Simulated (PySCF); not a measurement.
C4H2BrCl, SMILES C#C/C(Br)=C\Cl. Heavy atoms are numbered as in [CH:1]#[C:2]/[C:3]([Br:4])=[CH:5]\[Cl:6]. Hydrogens are named by the atom that carries them.

The structure is a stationary point at ωB97X-D3(BJ)/def2-SVP. The structure was generated by enumeration; whether it is a known compound was not checked.

All values below come from HF/def2-TZVP run with PySCF.

Atomic charges (e), one atom of each kind:

| atom | Mulliken | IAO | Löwdin | meta-Löwdin |
|---|---|---|---|---|
| C1 (CH) | -0.02 | -0.19 | -0.05 | -0.16 |
| C2 | 0.12 | -0.04 | -0.12 | -0.05 |
| C3 | -0.33 | -0.08 | -0.44 | -0.02 |
| Br4 | -0.05 | 0.04 | 0.37 | -0.01 |
| C5 (CH) | -0.06 | -0.12 | -0.43 | -0.07 |
| Cl6 | -0.05 | 0.00 | 0.40 | -0.02 |
| H on C1 | 0.22 | 0.21 | 0.14 | 0.18 |
| H on C5 | 0.18 | 0.18 | 0.13 | 0.15 |

Computed Mayer and Wiberg (Löwdin basis) orders of the bonds:
```tsv
bond	Mayer	Wiberg
C1–C2	2.80	2.91
C2–C3	1.03	1.29
C3–Br4	1.15	1.51
C3–C5	1.96	1.98
C5–Cl6	1.09	1.72
```
